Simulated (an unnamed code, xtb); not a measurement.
**Relative energy of two structures of C2H5AlFLi**

Structure X: a singlet given by its coordinates. Structure Y: a singlet given by its coordinates. Both are isolated molecules in the gas phase, relaxed with PBE0-D3(BJ)/pcseg-1.

X (Å):

```yaml
atoms:
  - { symbol: C, position_ang: [-0.1048, -0.6346, -0.5575] }
  - { symbol: C, position_ang: [-0.8753, 0.6935, -0.2189] }
  - { symbol: Al, position_ang: [-2.0840, -0.7925, -0.0855] }
  - { symbol: F, position_ang: [-2.6812, -1.2964, -1.7067] }
  - { symbol: Li, position_ang: [-1.0294, -1.8083, -2.1066] }
  - { symbol: H, position_ang: [0.5357, -0.5355, -1.4580] }
  - { symbol: H, position_ang: [0.5735, -0.9392, 0.2494] }
  - { symbol: H, position_ang: [-0.9904, 1.3531, -1.0864] }
  - { symbol: H, position_ang: [-0.4774, 1.2655, 0.6252] }
  - { symbol: H, position_ang: [-2.7758, -1.6382, 1.0582] }
```

Close contacts (Å): C1–C2 1.57, C1–Al3 2.04, C1–Li5 2.15, C2–Al3 1.92, Al3–F4 1.80, Al3–Li5 2.50, F4–Li5 1.77, C1–H6 1.11, C1–H7 1.10, C2–H8 1.10, C2–H9 1.09, Al3–H10 1.58, Li5–H6 2.12.

Y (Å):

```
atom    x (Å)    y (Å)    z (Å)
   C  -2.6501  -0.1809  -0.4081
   C  -1.4052  -0.5739  -0.1097
  Al   0.1717   0.2573  -0.9256
   F   1.3942   0.7182   0.3423
  Li   2.5080  -0.4661  -0.2643
   H  -2.8434   0.6316  -1.1150
   H   1.2918  -0.9010  -1.4782
   H  -3.5430  -0.6388   0.0298
   H  -1.3267  -1.3982   0.6112
   H  -0.0291   1.4451  -1.9692
```

Close contacts (Å): C1–C2 1.34, C2–Al3 1.96, Al3–F4 1.82, Al3–Li5 2.53, F4–Li5 1.74, C1–H6 1.09, C1–H8 1.09, C2–H9 1.10, Al3–H7 1.70, Al3–H10 1.59, Li5–H7 1.77.

Task: Estimate which is lower in electronic energy at CCSD(T)/def2-SVP + ΔMP2/def2-TZVPP, and by roughly how much.

Result: The CCSD(T)/def2-SVP + ΔMP2/def2-TZVPP calculation puts structure Y lower, by 0.404 eV.

The same difference at several levels:

| level | geometry | E(Y) − E(X) (eV) | departure from the last row (eV) | job, with rough time for the two |
| --- | --- | --- | --- | --- |
| PBE0-D3(BJ)/pcseg-1 | PBE0-D3(BJ)/pcseg-1 | −0.222 | +0.182 | optimisation, 56 s |
| HF/def2-SVP | PBE0-D3(BJ)/pcseg-1 | −0.712 | −0.308 | part of the CCSD(T) run |
| MP2/def2-SVP | PBE0-D3(BJ)/pcseg-1 | −0.346 | +0.058 | part of the CCSD(T) run |
| CCSD(T)/def2-SVP | PBE0-D3(BJ)/pcseg-1 | −0.476 | −0.072 | single point |
| CCSD(T)/def2-SVP + ΔMP2/def2-TZVPP | PBE0-D3(BJ)/pcseg-1 | −0.404 |  | single point, 18 s |

None of the levels shown reverses the order. The largest departure from CCSD(T)/def2-SVP + ΔMP2/def2-TZVPP is that of HF/def2-SVP, 0.308 eV. Levels run at GFN2-xTB geometries aren't shown. The last row adds to CCSD(T) the change of the MP2 difference between the two basis sets, here +0.072 eV.

With harmonic frequencies from PBE0-D3(BJ)/pcseg-1 (ideal gas, rigid rotor, one conformer each, 400 K, 1 atm): on the last row, ΔE + ΔZPE = −0.480, ΔH = −0.460, ΔG = −0.554 eV.

The correlated steps freeze 8 core orbitals; the last core shell of Li is correlated, in a basis made for valence electrons. Run with the unnamed code; the last row on 2 threads of Arm Neoverse V2 on a shared host.

Timing: 14 timed runs behind this (inputs of 10 atoms), on 2 threads of Arm Neoverse V2. The machines were shared, so the times are rough. The unnamed code was a development build.
